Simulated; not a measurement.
Single points on Fe(mmp)2 (C₁₀H₂₂FeO₄).

```yaml
crystal:
  periodic: [false, false, false]
  atoms:
    - {symbol: Fe, position_ang: [0.207689, -0.357956, -0.295570]}
    - {symbol: O, position_ang: [0.965706, -1.096180, 1.227833]}
    - {symbol: C, position_ang: [2.167615, -0.570670, 1.708269]}
    - {symbol: C, position_ang: [3.350351, -1.258838, 1.011211]}
    - {symbol: C, position_ang: [2.244779, -0.763804, 3.223961]}
    - {symbol: C, position_ang: [2.188999, 0.942474, 1.398005]}
    - {symbol: O, position_ang: [1.778631, 1.084526, 0.035850]}
    - {symbol: C, position_ang: [1.629527, 2.414260, -0.432507]}
    - {symbol: H, position_ang: [3.259238, -2.347308, 1.144288]}
    - {symbol: H, position_ang: [3.327653, -1.043009, -0.068953]}
    - {symbol: H, position_ang: [4.323366, -0.930586, 1.413894]}
    - {symbol: H, position_ang: [2.255750, -1.840623, 3.451877]}
    - {symbol: H, position_ang: [1.353667, -0.325707, 3.700338]}
    - {symbol: H, position_ang: [3.147989, -0.304350, 3.659556]}
    - {symbol: H, position_ang: [3.191278, 1.392942, 1.533586]}
    - {symbol: H, position_ang: [1.464176, 1.473418, 2.047762]}
    - {symbol: H, position_ang: [1.149956, 2.342246, -1.418119]}
    - {symbol: H, position_ang: [2.612784, 2.910937, -0.510466]}
    - {symbol: H, position_ang: [0.979489, 2.998109, 0.245262]}
    - {symbol: O, position_ang: [-0.596397, 0.459915, -1.753271]}
    - {symbol: C, position_ang: [-1.927500, 0.157085, -2.049904]}
    - {symbol: C, position_ang: [-1.988931, -1.086515, -2.948791]}
    - {symbol: C, position_ang: [-2.587614, 1.354756, -2.735776]}
    - {symbol: C, position_ang: [-2.664373, -0.123597, -0.721531]}
    - {symbol: O, position_ang: [-1.825769, -1.003573, 0.031096]}
    - {symbol: C, position_ang: [-2.268486, -1.313742, 1.341662]}
    - {symbol: H, position_ang: [-1.365547, -0.914828, -3.839125]}
    - {symbol: H, position_ang: [-1.585048, -1.959377, -2.411347]}
    - {symbol: H, position_ang: [-3.017186, -1.319452, -3.272972]}
    - {symbol: H, position_ang: [-2.084113, 1.545237, -3.695886]}
    - {symbol: H, position_ang: [-2.471865, 2.252571, -2.108501]}
    - {symbol: H, position_ang: [-3.660449, 1.187601, -2.929977]}
    - {symbol: H, position_ang: [-3.655548, -0.593169, -0.872984]}
    - {symbol: H, position_ang: [-2.795248, 0.819599, -0.153463]}
    - {symbol: H, position_ang: [-1.439516, -1.843807, 1.829973]}
    - {symbol: H, position_ang: [-3.172183, -1.947498, 1.306345]}
    - {symbol: H, position_ang: [-2.492846, -0.391079, 1.908365]}
basis:
  gaussian: {orbitals: def2-TZVP, fitting: {mean_field: def2-universal-jkfit}, initial_orbitals: start.molden}
magnetization: {spin_polarized: true, initial_magnetization: 4}
hamiltonian: {xc: pbe0, dispersion: d4}
scf: {omitted_lower_state_checks: [starts]}
output: {forces: true, orbitals: {seedname: orbitals}}
```

The file start.molden holds the orbitals of an earlier run on this structure, at another level or in another basis.

```sh
$ dft run in.yaml --threads 2 --pin off --events-out ev --progress --plain --max-ram 32768MiB --backend cuda --devices 0, --max-vram 18GiB
```

It prints (some lines left out):

```
Functional definition: PBE0
1718 factors; integrals over basis functions are off by at most 8.7e-1 eV
mean field evaluation 1: about -53276.0094 eV, gradient 1.7e2 eV
mean field evaluation 2: about -53285.5121 eV, gradient 8.7e0 eV
mean field evaluation 4: about -53285.8311 eV, gradient 3.5e-1 eV
mean field evaluation 8: about -53285.8327 eV, gradient 4.2e-5 eV
mean field evaluation 16: about -53285.8327 eV, gradient 3.4e-6 eV
mean field -53285.83266401 eV, -1958.2182319677 hartree, gradient 3.4e-6 eV, S^2 6.016168; 0 other end points of the search recorded, 0 dependent functions left out
reference -53285.83272291 eV, -1958.2182341323 hartree; 72, 68 occupied and 539, 543 virtual orbitals, 1718 factors
Total energy: -53286.79010603 eV, -1958.2534173131 hartree
Atom 0 at     0.207689    -0.357956    -0.295570 Å, force     0.035678    -0.061533    -0.050932 eV/Å
Atom 1 at     0.965706    -1.096180     1.227833 Å, force     0.312014    -0.019785     0.243495 eV/Å
Atom 2 at     2.167615    -0.570670     1.708269 Å, force    -0.032033     0.063768    -0.050661 eV/Å
Atom 3 at     3.350351    -1.258838     1.011211 Å, force     0.037069    -0.041043    -0.039429 eV/Å
Atom 4 at     2.244779    -0.763804     3.223961 Å, force    -0.028257    -0.029230     0.053473 eV/Å
Atom 5 at     2.188999     0.942474     1.398005 Å, force     0.033986     0.100307     0.058637 eV/Å
Atom 6 at     1.778631     1.084526     0.035850 Å, force     0.125668     0.260691     0.179423 eV/Å
Atom 7 at     1.629527     2.414260    -0.432507 Å, force    -0.014054     0.124911     0.010968 eV/Å
Atom 8 at     3.259238    -2.347308     1.144288 Å, force     0.036180     0.301108    -0.024844 eV/Å
Atom 9 at     3.327653    -1.043009    -0.068953 Å, force     0.028466    -0.073003     0.292845 eV/Å
Atom 10 at     4.323366    -0.930586     1.413894 Å, force    -0.274627    -0.081400    -0.097521 eV/Å
Atom 11 at     2.255750    -1.840623     3.451877 Å, force     0.012155     0.292745    -0.063165 eV/Å
Atom 12 at     1.353667    -0.325707     3.700338 Å, force     0.252218    -0.103588    -0.120646 eV/Å
Atom 13 at     3.147989    -0.304350     3.659556 Å, force    -0.240711    -0.121614    -0.127569 eV/Å
Atom 14 at     3.191278     1.392942     1.533586 Å, force    -0.296724    -0.159772    -0.056024 eV/Å
Atom 15 at     1.464176     1.473418     2.047762 Å, force     0.214232    -0.170197    -0.207245 eV/Å
Atom 16 at     1.149956     2.342246    -1.418119 Å, force     0.154020     0.059730     0.280838 eV/Å
Atom 17 at     2.612784     2.910937    -0.510466 Å, force    -0.272005    -0.161535     0.026129 eV/Å
Atom 18 at     0.979489     2.998109     0.245262 Å, force     0.192791    -0.183320    -0.185632 eV/Å
Atom 19 at    -0.596397     0.459915    -1.753271 Å, force    -0.311948     0.020041    -0.243252 eV/Å
Atom 20 at    -1.927500     0.157085    -2.049904 Å, force     0.008473    -0.023612     0.083888 eV/Å
Atom 21 at    -1.988931    -1.086515    -2.948791 Å, force     0.017681    -0.053340    -0.038526 eV/Å
Atom 22 at    -2.587614     1.354756    -2.735776 Å, force     0.010267     0.060245    -0.027823 eV/Å
Atom 23 at    -2.664373    -0.123597    -0.721531 Å, force    -0.108089     0.027379     0.046915 eV/Å
Atom 24 at    -1.825769    -1.003573     0.031096 Å, force    -0.318748     0.072111     0.095471 eV/Å
Atom 25 at    -2.268486    -1.313742     1.341662 Å, force    -0.067660     0.015767     0.105290 eV/Å
Atom 26 at    -1.365547    -0.914828    -3.839125 Å, force    -0.185482    -0.044014     0.237177 eV/Å
Atom 27 at    -1.585048    -1.959377    -2.411347 Å, force    -0.116045     0.223993    -0.168147 eV/Å
Atom 28 at    -3.017186    -1.319452    -3.272972 Å, force     0.276087     0.078847     0.095496 eV/Å
Atom 29 at    -2.084113     1.545237    -3.695886 Å, force    -0.146397    -0.061474     0.254246 eV/Å
Atom 30 at    -2.471865     2.252571    -2.108501 Å, force    -0.051253    -0.242682    -0.165450 eV/Å
Atom 31 at    -3.660449     1.187601    -2.929977 Å, force     0.290893     0.035141     0.056155 eV/Å
Atom 32 at    -3.655548    -0.593169    -0.872984 Å, force     0.316113     0.126307     0.028385 eV/Å
Atom 33 at    -2.795248     0.819599    -0.153463 Å, force     0.053530    -0.291033    -0.173807 eV/Å
Atom 34 at    -1.439516    -1.843807     1.829973 Å, force    -0.270302     0.140711    -0.115310 eV/Å
Atom 35 at    -3.172183    -1.947498     1.306345 Å, force     0.261720     0.179314    -0.011501 eV/Å
Atom 36 at    -2.492846    -0.391079     1.908365 Å, force     0.065096    -0.260940    -0.181347 eV/Å
Dipole moment:    -0.216784     0.373372     0.308433 e Å
Checks for a lower state left out: starts
```

Hardware: 2 threads of AMD EPYC 7R13 on a shared host and a share (18 GiB) of an NVIDIA H100 80GB HBM3. Wall time 13 s, peak host memory 1.2 GiB.

The first input with `gaussian: {orbitals: def2-SVP, initial_orbitals: start.molden}`, `hamiltonian: {xc: {text: "exchange = 0.65*pbe_x + 0.35*exact_x\ncorrelation = pbe_c"}}`, `output: {orbitals: {seedname: orbitals}}` (abridged; 8.5 s):

```
Functional definition: unnamed
mean field -53261.70154183 eV, -1957.3314295844 hartree, gradient 6.0e-6 eV, S^2 6.012290
Total energy: -53261.70158626 eV, -1957.3314312171 hartree
Checks for a lower state left out: starts
```

First input, but with `hamiltonian: {xc: pbe, dispersion: d4}` (abridged; 9 s):

```
Functional definition: PBE
mean field -53283.70017089 eV, -1958.1398642909 hartree, gradient 1.2e-5 eV, S^2 6.016608
Total energy: -53284.81053121 eV, -1958.1806692800 hartree
Atom 0 force     0.047886    -0.082642    -0.068315 eV/Å
Atom 1 force    -0.246447    -0.198351    -0.104109 eV/Å
Atom 2 force     0.290267     0.193604     0.100136 eV/Å
Atom 3 force     0.087975    -0.081723    -0.084042 eV/Å
Atom 4 force    -0.029435    -0.031255     0.115284 eV/Å
Atom 5 force     0.089862     0.144766     0.301813 eV/Å
Atom 6 force     0.087658    -0.161244    -0.159752 eV/Å
Atom 7 force    -0.041676     0.361556    -0.050248 eV/Å
Atom 8 force     0.028251     0.058992    -0.002831 eV/Å
Atom 9 force     0.016762    -0.035904     0.063418 eV/Å
Atom 10 force    -0.065445    -0.014041    -0.003978 eV/Å
Atom 11 force     0.018418     0.054735    -0.003310 eV/Å
Atom 12 force     0.060268    -0.007093    -0.006470 eV/Å
Atom 13 force    -0.052028    -0.027456    -0.030767 eV/Å
Atom 14 force    -0.045434    -0.049364    -0.009536 eV/Å
Atom 15 force     0.043395    -0.038414    -0.036884 eV/Å
Atom 16 force     0.044954     0.039823     0.049205 eV/Å
Atom 17 force    -0.032682    -0.023782    -0.000003 eV/Å
Atom 18 force     0.030825    -0.023293    -0.031833 eV/Å
Atom 19 force     0.327921     0.058398    -0.011459 eV/Å
Atom 20 force    -0.352518    -0.086755    -0.011836 eV/Å
Atom 21 force     0.028323    -0.118712    -0.081518 eV/Å
Atom 22 force    -0.017136     0.111518    -0.048957 eV/Å
Atom 23 force    -0.286359     0.193794    -0.022063 eV/Å
Atom 24 force     0.110206    -0.179524    -0.121768 eV/Å
Atom 25 force    -0.156225    -0.020694     0.331864 eV/Å
Atom 26 force    -0.051434    -0.019125     0.035733 eV/Å
Atom 27 force    -0.020646     0.042640    -0.057881 eV/Å
Atom 28 force     0.053563     0.034506     0.020913 eV/Å
Atom 29 force    -0.042166    -0.013823     0.037139 eV/Å
Atom 30 force    -0.033032    -0.039847    -0.032337 eV/Å
Atom 31 force     0.065065     0.004989     0.012214 eV/Å
Atom 32 force     0.063130     0.018825    -0.015708 eV/Å
Atom 33 force     0.010687    -0.054702    -0.040061 eV/Å
Atom 34 force    -0.076196     0.014076    -0.004722 eV/Å
Atom 35 force     0.035463     0.019043    -0.003980 eV/Å
Atom 36 force     0.007985    -0.043519    -0.023352 eV/Å
Dipole moment:    -0.215646     0.371443     0.306843 e Å
Checks for a lower state left out: starts
```

First input, but with `gaussian: {orbitals: def2-SVP, initial_orbitals: start.molden}`, `hamiltonian: {xc: {text: "exchange = 0.90*pbe_x + 0.10*exact_x\ncorrelation = pbe_c"}}`, `output: {orbitals: {seedname: orbitals}}` (abridged; 11 s):

```
Functional definition: unnamed
mean field -53258.73979138 eV, -1957.2225872627 hartree, gradient 8.3e-6 eV, S^2 6.013540
Total energy: -53258.73985232 eV, -1957.2225895024 hartree
Checks for a lower state left out: starts
```

As the first input, with `gaussian: {orbitals: def2-SVP, initial_orbitals: start.molden}`, `correlation: {method: mp2}`, `output: {orbitals: {seedname: orbitals}}` and without the key `hamiltonian` (abridged; 10 s):

```
Functional definition: HF
mean field -53137.43942300 eV, -1952.7648809453 hartree, gradient 4.4e-6 eV, S^2 6.014590
19 core orbitals not correlated: weight in the atoms' cores, before any rotation towards them, 1.000 or more for the frozen orbitals, at most 0.000 for the correlated occupied ones
second order -66.44944021 eV of doubles, -0.00000000 eV of singles
Total energy: -53203.88886321 eV, -1955.2068528319 hartree
Checks for a lower state left out: starts
```

Geometry: r2SCAN-D4/def2-SVP.

Correlated methods freeze 19 core orbitals; core or outer-core shells of Fe are correlated, in sets that lack core-valence functions. Single mean-field runs in def2-TZVP are fitted with def2-universal-jkfit.
